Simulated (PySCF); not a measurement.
H3BN, charge +1, singlet, geometry from GFN2-xTB (a state made from the parent by changing its charge). Base run: R2SCAN/def2-SVP (PySCF).

The PySCF input:
```python
from pyscf import gto, scf, dft

mol = gto.Mole()
mol.atom = '''
    B     0.77274276   -0.10346792   -0.02056423
    N    -0.50925005    0.06818704    0.01355216
    H     1.91224049   -0.25604321   -0.05088855
    H    -0.99314779    0.95635686    0.18809375
    H    -1.21805614   -0.66028335   -0.12924918
'''
mol.basis = 'def2-svp'
mol.charge = 1
mol.verbose = 3
mol.build()

mf = dft.RKS(mol)
mf.xc = 'r2scan'
mf.kernel()
```

Variants of this job, named by their change:

| change | ΔE vs base (mEh) | fitting functions |
|---|---|---|
| base | 0.000 | - |
| auxbasis = def2-universal-jkfit | -0.030 | 206 |
| auxbasis = def2-tzvp-ri | -0.099 | 197 |
| auxbasis = def2-svp-ri | ? | ? |
| auxbasis = def2-universal-jfit | -0.130 | 131 |
| auxbasis = default (with mf = mf.density_fit()) | -0.130 | 131 |
| auxbasis = cc-pvtz-jkfit | -0.026 | 248 |
| auxbasis = cc-pvqz-jkfit | -0.013 | 365 |
| auxbasis = even-tempered beta=1.6 | -0.001 | 470 |
| auxbasis = autoaux | -0.013 | 297 |

Question: Complete the blanks.

Answer: 
- auxbasis = def2-svp-ri, ΔE vs base (mEh): -4.382
- auxbasis = def2-svp-ri, fitting functions: 138

A fitting set is made for a task (jfit for Coulomb, jkfit for Coulomb and exchange, ri for correlation) and for a family of orbital bases.
